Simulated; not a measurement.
Fm3+, 97 electrons, occupied as [Xe] 4f14 5d10 5f13 6p6 (not the ground configuration). Method: scalar-relativistic Kohn-Sham, r2SCAN, spin-polarised, spherical densities, finite nucleus; open shells are filled with parallel spins first (spin-orbit coupling, left out, can overturn this in heavy ions); meta-GGA in the generalised Kohn-Sham scheme; Fermi nuclear charge, rms radius 5.89 fm (estimated from 0.836 A^(1/3) + 0.57 fm); computed with a radial shooting solver on a logarithmic mesh with Libxc functionals.

Radial electron density D(r) = 4 pi r^2 rho(r):

r (bohr)   D(r) (e/bohr)   spin D(r)
0.0008979          30.50  -0.0000590
0.001037           36.18  -0.0000694
0.001207           43.09  -0.0000818
0.001394           50.57  -0.0000947
0.00161            58.97   -0.000109
0.001859           68.28   -0.000124
0.002165           79.00   -0.000140
0.0025             89.84   -0.000154
0.002887           101.1   -0.000168
0.003334           112.3   -0.000178
0.003882           123.7   -0.000185
0.004483           133.3   -0.000185
0.005177           141.1   -0.000177
0.005979           146.4   -0.000162
0.00696            148.9   -0.000136
0.008039           148.0   -0.000104
0.009284           144.2  -0.0000716
0.01072            138.6  -0.0000446
0.01248            132.6  -0.0000348
0.01441            129.2  -0.0000567
0.01665            130.3   -0.000121
0.01923            137.8   -0.000237
0.02238            152.6   -0.000409
0.02585            170.8   -0.000602
0.02985            188.5   -0.000787
0.03448            199.9   -0.000904
0.04014            200.3   -0.000847
0.04635            189.4   -0.000403
0.05353            173.1    0.000913
0.06182            161.1     0.00417
0.07197            162.2      0.0120
0.08312            176.4      0.0272
0.09599            192.9      0.0541
0.1109             196.5      0.0964
0.1291             178.3       0.158
0.149              149.4       0.225
0.1721             128.9       0.284
0.1988             129.3       0.312
0.2314             143.1       0.282
0.2673             146.8       0.194
0.3087             127.9      0.0776
0.3565             94.50    -0.00239
0.415              64.57      0.0317
0.4793             52.71       0.219
0.5535             52.23       0.533
0.6392             51.71       0.865
0.7442             44.88        1.10
0.8594             34.84        1.15
0.9925             25.65        1.03
1.146              19.02       0.816
1.334              14.04       0.556
1.541              10.11       0.336
1.78               6.587       0.173
2.055              3.724      0.0741
2.393              1.693      0.0238
2.763             0.6571     0.00602
3.192             0.2059    0.000939
3.686            0.05121  -0.0000119
4.291           0.009014  -0.0000574
4.955           0.001330  -0.0000192

D(r) has 5 maxima, at r = 0.00719, 0.0373, 0.107, 0.257, 0.590 bohr, and minima at 0.0150, 0.0659, 0.184, 0.515 bohr, inside which lie 1.81, 10.69, 30.18, 62.99 electrons.

Cost: the run behind this took 0.31 s of wall time on one thread (processor not recorded).
